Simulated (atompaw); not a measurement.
**Ag: PAW (atompaw) pseudisation with PBE, scalar-relativistic reference atom.**

atompaw 4.2.0.5 was run on this input:

```
Ag 47
GGA-PBE scalarrelativistic loggrid 1500 logderivrange -3 5 201
5 5 4 0 0 0
5 0 1
5 1 0
0 0 0
c
c
c
c
v
c
c
c
v
c
v
2
3.00 2.75 2.20 1.80
y
0.7
n
y
3.05
n
y
0.8
n
custom polynom vanderbiltortho besselshape
3 -0.5 troulliermartins
2.50
2.50
3.00
3.00
0.45
0.45
PWSCFOUT
UPFDX 0.0125d0 UPFXMIN -7.d0 UPFZMESH 47.d0
END
```

Command:

```bash
atompaw < Ag.input > Ag.log
```

Resulting log (summary file):

```
Completed calculations for Ag (AE)

 Exchange-correlation type: GGA, Perdew-Burke-Ernzerhof

 Radial integration grid is logarithmic
 r0 =   1.8425370E-04 h =   8.6599239E-03   n =      1500 rmax =   8.0000000E+01

 Scalar relativistic calculation

 AEatom converged in  31 iterations
   nz     =  47.00
   delta  =       1.923919166737E-15

 All Electron Orbital energies:
  n  l      occupancy      energy
  1  0      2.0000000E+00 -1.8617536E+03
  2  0      2.0000000E+00 -2.7411531E+02
  3  0      2.0000000E+00 -5.0252301E+01
  4  0      2.0000000E+00 -6.9861777E+00
  5  0      1.0000000E+00 -3.2376010E-01
  2  1      6.0000000E+00 -2.4586873E+02
  3  1      6.0000000E+00 -4.0974988E+01
  4  1      6.0000000E+00 -4.3046156E+00
  5  1      0.0000000E+00 -5.4127496E-02
  3  2      1.0000000E+01 -2.6347600E+01
  4  2      1.0000000E+01 -5.4708985E-01

 Total energy
   Total                    :   -10632.06975546532522

 ---
 Completed calculations for Ag (SC)

 Exchange-correlation type: GGA, Perdew-Burke-Ernzerhof

 Radial integration grid is logarithmic
 r0 =   1.8425370E-04 h =   8.6599239E-03   n =      1500 rmax =   8.0000000E+01

 Scalar relativistic calculation

 SCatom converged in   4 iterations
   nz     =  47.00
   delta  =       2.316190236612E-15

 Valence Electron Orbital energies:
  n  l      occupancy      energy
   5  0      1.0000000E+00 -3.2376010E-01
   5  1      0.0000000E+00 -5.4127498E-02
   4  2      1.0000000E+01 -5.4708986E-01

 Total energy
   Total                    :   -10632.06975551360665
   Valence                  :     -355.15207177535717

 PAW parameters:
       lmax =            2
         rc =    3.0037348071177075
        irc =         1121
   rc_shape =    2.7545433134001214
    rc_vloc =    2.2182917030431826
    rc_core =    1.8019691426839481
   Vloc: Norm-conserving Troullier-Martins with l= 3;e=  -5.0000E-01
   Projector type: polynomial pseudization + Vanderbilt ortho.
   Bessel compensation charge shape zeroed at   2.7545E+00

 Number of basis functions     6
 No.   n  nodes  l      Energy         Cp coeff         Occ
  1    5    4    0   -0.3237601E+00  0.1944799E+03  0.1000000E+01
  2  999    5    0    0.7000000E+00  0.4103993E+00  0.0000000E+00
  3    5    3    1   -0.5412750E-01  0.1466401E+03  0.0000000E+00
  4  999    4    1    0.3050000E+01  0.1250600E+01  0.0000000E+00
  5    4    1    2   -0.5470899E+00  0.7753427E+02  0.1000000E+02
  6  999    2    2    0.8000000E+00  0.1298925E+03  0.0000000E+00

 Eigenvalues of overlap operator (in the basis of projectors):
    1        2.25700875E-03
    2        6.38825468E-02
    3        8.16987316E+00
    4        1.84952484E+02
    5        1.02271743E+03
    6        8.85081931E+03

 Orbital leakage outside PAW augmentation regions
   orb  is_core?  %out_of_sphere
   1 0    T           0.00
   2 0    T           0.00
   3 0    T           0.00
   4 0    T           0.00
   5 0    F          48.22
   2 1    T           0.00
   3 1    T           0.00
   4 1    T           0.03
   5 1    F          84.53
   3 2    T           0.00
   4 2    F           3.34

 Summary of PAW energies
   Total valence energy     :   -355.15207300414454
   Smooth energy            :     43.79877233708817
   One center               :   -398.95084534123271
   Smooth kinetic           :     93.94226291185308
   Vloc energy              :    -35.53114149152474
   Smooth exch-corr         :    -15.73785203625026
   One-center xc            :   -282.42819247275941
```

Note: ghost states, extra bound levels that the all-electron valence spectrum of the same l lacks: s at -264.3 eV, p at -11.5 eV. A true bound ghost makes a file unfit for plane-wave use.

The run took about 3.3 s on one core of a shared server CPU.
